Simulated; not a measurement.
Computed with an electronic-structure code on PBE0-D4/def2-TZVP structures; ΔE is electronic, products minus reactants. CCSD(T)/CBS adds triple-zeta CCSD(T) − MP2 to the extrapolated MP2 energy (def2 sets, frozen cores). DFT in def2-TZVPP. For Ge outer-core shells are correlated without core-valence functions, which leaves a few kJ/mol of doubt a bond. Scalar relativity is left out up to krypton. One conformer a species, not always the lowest.

Reaction (redistribution): `CCB(O)O` + `C[CH](C)[GeH]` → `CC(C)B(O)O` + `C[CH2][GeH]`

(1) Is it downhill or uphill in electronic energy at CCSD(T)/CBS, and by how much? (Best estimate.)

(2) What do these levels give: PBE0-D4, B2PLYP, r2SCAN, MP2/def2-TZVPP, MP2/def2-QZVPP, MP2/CBS(def2)? (Best estimate.)

Largest T1 diagnostic among the species: 0.011.

Answers

(1) The calculation gave: Uphill: ΔE = +0.04 eV.

(2) Computed: PBE0-D4 0.03, B2PLYP 0.03, r2SCAN 0.04, MP2/def2-TZVPP 0.04, MP2/def2-QZVPP 0.05, MP2/CBS(def2) 0.06 eV.

Wall-clock times of runs on species here: PBE0-D4/def2-TZVP vibrational analysis (3 runs), 28 s to 4.5 min each. They ran on 4 threads of various AMD EPYC, Arm Neoverse and Intel Xeon processors. Shared hosts; development build.
